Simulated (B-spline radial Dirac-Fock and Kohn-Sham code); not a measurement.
# Binding energies of Po⁶⁺ at several levels of theory

System: Po⁶⁺, [Xe] 4f14 5d10.

The density-functional columns are spherical, spin-unpolarised Dirac-Kohn-Sham results without Breit or QED terms: −ε is minus the orbital energy of the initial state and ΔSCF the difference of two total energies. The reference in the last column comes from Dirac-Fock (average of configuration) total-energy differences with a finite nucleus, the Breit interaction including its frequency dependence, and self-energy and vacuum-polarisation corrections. All numbers are from a B-spline atomic structure program, in eV; a selection of levels is shown. For the 1s level of heavy atoms much of the gap between ΔSCF and the reference is the Breit and QED part, -536.4 eV here; for other levels the error of the functional can be larger.

```csv
level,PBE −ε,PBE ΔSCF,LDA −ε,LDA ΔSCF,Dirac-Fock
K (1s),93106.2,93778.0,93034.8,93704.1,93176.8
L1 (2s),16847.5,16975.4,16836.7,16964.8,17015.5
L2 (2p1/2),16205.5,16371.2,16200.4,16366.2,16319.4
L3 (2p3/2),13749.4,13885.0,13746.8,13882.6,13891.2
M1 (3s),4141.6,4181.7,4138.8,4179.1,4242.2
M2 (3p1/2),3849.2,3892.4,3848.1,3891.5,3930.5
M3 (3p3/2),3297.3,3335.8,3297.0,3335.5,3379.5
M4 (3d3/2),2816.6,2862.6,2817.0,2863.0,2876.3
M5 (3d5/2),2700.1,2744.3,2700.5,2744.8,2761.8
N1 (4s),1016.8,1036.7,1015.5,1035.4,1075.6
N2 (4p1/2),888.7,908.6,888.2,908.1,939.2
N3 (4p3/2),751.8,770.5,751.2,769.9,801.5
N4 (4d3/2),543.0,561.6,543.1,561.6,580.0
N5 (4d5/2),517.4,535.7,517.5,535.7,554.3
N6 (4f5/2),245.9,264.1,246.5,264.7,263.8
N7 (4f7/2),239.9,257.9,240.5,258.5,258.0
O1 (5s),240.6,252.2,241.0,252.6,262.4
O2 (5p1/2),195.4,206.6,195.8,207.0,212.7
O3 (5p3/2),168.0,178.5,168.2,178.7,185.5
O4 (5d3/2),103.3,112.7,103.6,113.0,111.4
O5 (5d5/2),99.66,108.9,99.90,109.1,107.8
```

**Question.** Order the estimates of the K (1s) level by their distance from the Dirac-Fock value, nearest first.
A. LDA ΔSCF
B. LDA −ε
C. PBE ΔSCF
D. PBE −ε

**Answer.** D (70.6 eV), B (142.0 eV), A (527.3 eV), C (601.2 eV).

An eigenvalue near the reference for a deep level is a cancellation of errors: it lacks relaxation, carries self-interaction and omits Breit and QED terms.

For the outermost level NIST gives 108 ± 2 eV (theoretical); the differences from it are PBE −ε -8.34, PBE ΔSCF +0.85, LDA −ε -8.10, LDA ΔSCF +1.10, Dirac-Fock -0.22 eV.

Values without a named source are computed, but for edge energies of neutral atoms, which are taken from tables.
